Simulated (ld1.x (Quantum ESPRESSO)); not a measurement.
Pseudopotential generation for Be: PAW, PBEsol, scalar-relativistic.

ld1.x (Quantum ESPRESSO) 7.5 was run on this input:

```
&input
   title='Be', zed=4., rel=1, dft='PBESOL', iswitch=3,
   config='[He] 2s2 2p0 3d-2',
   nld=3, rlderiv=5.10, eminld=-10.0, emaxld=5.0, deld=0.04
 /
 &inputp
   pseudotype=3, lpaw=.true., tm=.true., lloc=-1, rcloc=2.95,
   nlcc=.false.,
   which_augfun='BESSEL', rmatch_augfun=1.00,
   file_pseudopw='Be.UPF', file_wfcaegen='ae.wfc', file_wfcncgen='nc.wfc', file_beta='beta', file_chi='chi', file_wfcusgen='us.wfc'
 /
6
1S  1  0   2.00   0.00  0.90  0.95  0.0
2S  2  0   2.00   0.00  0.90  0.95  0.0
2P  2  1   0.00   0.00  3.75  4.70  0.0
2P  2  1   0.00   0.45  3.75  4.70  0.0
3D  3  2  -2.00   0.35  3.00  4.20  0.0
3D  3  2  -2.00   1.25  3.00  4.20  0.0
 &test
   configts(1)='1s2 2s2 2p0'
 /
```

Command:

```bash
ld1.x < Be.in > Be.out
```

The program printed (shortened: banner, matrices, multipoles, cross overlaps and the repeated all-electron block are left out):

```
[... start of the log left out ...]
      Matching radius rcloc =   2.9500

      Local pseudo, rcloc= 2.970 Estimated cut-off energy=     2.71 Ry

      Computing core charge for PAW:
      Integrated core pseudo-charge :   0.00
      Wfc-us  1S rcutus= 0.941  Estimated cut-off energy=    59.12 Ry
      Wfc-us  2S rcutus= 0.941  Estimated cut-off energy=   128.97 Ry
      Wfc-us  2P rcutus= 4.659  Estimated cut-off energy=     3.71 Ry
      Wfc-us  2P rcutus= 4.659  Estimated cut-off energy=     7.75 Ry
      Wfc-us  3D rcutus= 4.215  Estimated cut-off energy=     6.17 Ry
      Wfc-us  3D rcutus= 4.215  Estimated cut-off energy=    10.10 Ry

     Required augmentation: BESSEL   radius:    1.000000
     Suggested rho cutoff for augmentation:  99.05 Ry

     Estimated PAW energy =  -29.070471 Ryd

     ------------------- End of pseudopotential generation -------------------

     Computing logarithmic derivative in   5.11652

       Warning: n=1, l=0 expected 0 nodes, found 1
       Setting wfc to zero for this iteration
       (This warning will only be printed once per wavefunction)

       Zero norm: self consistency problem; state:  1 (l=  0, j=0.0)

 %%%%%%%%%%%%%%%%%%%%%%%%%%%%%%%%%%%%%%%%%%%%%%%%%%%%%%%%%%%%%%%%%%%%%%%%%%%%%%
     Error in routine new_paw_hamiltonian (1):
     negative rho
 %%%%%%%%%%%%%%%%%%%%%%%%%%%%%%%%%%%%%%%%%%%%%%%%%%%%%%%%%%%%%%%%%%%%%%%%%%%%%%

     stopping ...
```

The run stopped because the pseudo-density turned negative during the self-consistent test, most likely because a state had been found with a wrong node count and its wave set to zero before.

The run took about 0.31 s on one core of a shared server CPU.
